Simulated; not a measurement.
A set of 12 reactions (ligand exchange), with CCSD(T)/CBS values in kJ/mol:

| reaction | ΔE |
| --- | --- |
| `B[SiH2]CCl` + HCl → `B[SiH2]Cl` + `CCl` | -102.2 |
| `[SiH3]/C=C\[SiH2]Cl` + `CC=N` → `C/C=N\[SiH2]Cl` + `C=C[SiH3]` | -51.8 |
| `FC[SiH2][NH][AlH2]` + `N=C[SiH3]` → `[AlH2]/[N]=C\[SiH3]` + `N[SiH2]CF` | 52.0 |
| `B[SiH2]CCl` + CH₃NH₂ → `CN[SiH2]CCl` + BH₃ | -71.5 |
| `NB(O)[SiH2]F` + `N[SiH2]S` → `N[SiH2]S[SiH2]F` + `NBO` | -102.4 |
| `C=CN([SiH3])[SiH2]Cl` + `OCS` → `[SiH3]OCS` + `C=CN[SiH2]Cl` | -49.0 |
| `O[SiH2][S][GeH3]` + `OC(F)(F)F` → `FC(F)(F)[O][GeH3]` + `O[SiH2]S` | 15.2 |
| `NBO[SiH3]` + HBr → `NBBr` + `O[SiH3]` | 35.4 |
| `C#C[SiH](O)F` + `NBS` → `O[SiH](F)NBS` + `C#C` | -26.4 |
| `OB[SiH3]` + `CNC` → `CN(C)B[SiH3]` + H₂O | -30.6 |
| `[SiH3][O][GeH2][SiH3]` + `O[Si]F` → `F[Si]O[SiH3]` + `[OH][GeH2][SiH3]` | 6.4 |
| `BN1[SiH2]C1F` + `N=CO` → `BOC=N` + `FC1N[SiH2]1` | 20.5 |

Program: an electronic-structure code. Geometries: PBE0-D4/def2-TZVP. ΔE: electronic, gas phase. CCSD(T)/CBS adds triple-zeta CCSD(T) − MP2 to the extrapolated MP2 energy (def2 sets, frozen cores). This one scheme is used for every species. Double bonds are as drawn, so ΔE can hold a change between cis and trans. DFT in def2-TZVPP. For Br, Ge outer-core shells are correlated without core-valence functions, which leaves a few kJ/mol of doubt a bond. Scalar relativity is left out up to krypton. Each species was taken in one conformer, which may not be the lowest. Close contacts that the SMILES don't draw, and that count in the energies: Cl···B 2.22 Å in `B[SiH2]CCl`; Al···F 2.01 Å in `FC[SiH2][NH][AlH2]`.

Problem. Give the mean, mean absolute and largest difference (level minus CCSD(T)/CBS, kJ/mol) for: PBE-D4, PBE0-D4, ωB97X-V, B2PLYP, r2SCAN, HF/def2-TZVPP, MP2/def2-TZVPP, CCSD/def2-TZVPP, CCSD(T)/def2-TZVPP, HF/def2-QZVPP, MP2/def2-QZVPP, HF/CBS(def2), MP2/CBS(def2), CCSD/CBS(def2). (Best estimate.)

Solution. Computed: 
```json
{"level": "PBE-D4", "mean": "4.7", "mean absolute": "9.1", "largest": "30.8"}
{"level": "PBE0-D4", "mean": "3.3", "mean absolute": "5.7", "largest": "19.0"}
{"level": "ωB97X-V", "mean": "0.3", "mean absolute": "3.4", "largest": "11.6"}
{"level": "B2PLYP", "mean": "-2.4", "mean absolute": "6.4", "largest": "-13.0"}
{"level": "r2SCAN", "mean": "0.9", "mean absolute": "5.2", "largest": "12.8"}
{"level": "HF/def2-TZVPP", "mean": "-10.2", "mean absolute": "17.9", "largest": "-54.9"}
{"level": "MP2/def2-TZVPP", "mean": "-0.8", "mean absolute": "2.6", "largest": "-7.6"}
{"level": "CCSD/def2-TZVPP", "mean": "-0.7", "mean absolute": "3.5", "largest": "7.9"}
{"level": "CCSD(T)/def2-TZVPP", "mean": "0.9", "mean absolute": "1.7", "largest": "-3.8"}
{"level": "HF/def2-QZVPP", "mean": "-10.6", "mean absolute": "18.5", "largest": "-55.7"}
{"level": "MP2/def2-QZVPP", "mean": "-1.5", "mean absolute": "3.0", "largest": "-9.6"}
{"level": "HF/CBS(def2)", "mean": "-10.6", "mean absolute": "18.6", "largest": "-55.8"}
{"level": "MP2/CBS(def2)", "mean": "-1.7", "mean absolute": "3.5", "largest": "-10.7"}
{"level": "CCSD/CBS(def2)", "mean": "-1.5", "mean absolute": "2.8", "largest": "-9.2"}
```

The largest T1 diagnostic in the set is 0.015, for `[AlH2]/[N]=C\[SiH3]` (customary mark 0.02).

CCSD(T)/CBS is a level of theory with its own doubt, and the functionals carry their triple-zeta basis error, so these figures describe this set and don't rank the functionals.

Wall-clock times of runs on species here (2 to 15 atoms): PBE-D4/def2-TZVPP single point (47 runs), 0.25 to 4.2 s each on 2 to 4 threads, plus one NVIDIA H100 GPU for one of the runs; PBE0-D4/def2-TZVPP single point (47 runs), 0.2 to 5.5 s each on 2 to 4 threads, plus one NVIDIA H100 GPU for one of the runs; CCSD(T)/def2-QZVPP single point (9 runs), 0.95 s to 9.2 min each on 2 threads, plus one NVIDIA H100 GPU for 2 of the runs; MP2/def2-QZVPP single point (38 runs), 4.3 to 37 s each on 2 to 4 threads, plus one NVIDIA H100 GPU for one of the runs; CCSD(T)/def2-TZVPP single point (47 runs), 0.25 s to 6.7 min each on 2 to 4 threads, plus one NVIDIA H100 GPU for 2 of the runs; PBE0-D4/def2-TZVP vibrational analysis (36 runs), 0.8 s to 3.1 min each on 2 to 4 threads. They ran on various AMD EPYC, Arm Neoverse and Intel Xeon processors (where recorded). Some hosts and some GPUs were shared, so the times are rough. The program was a development build.
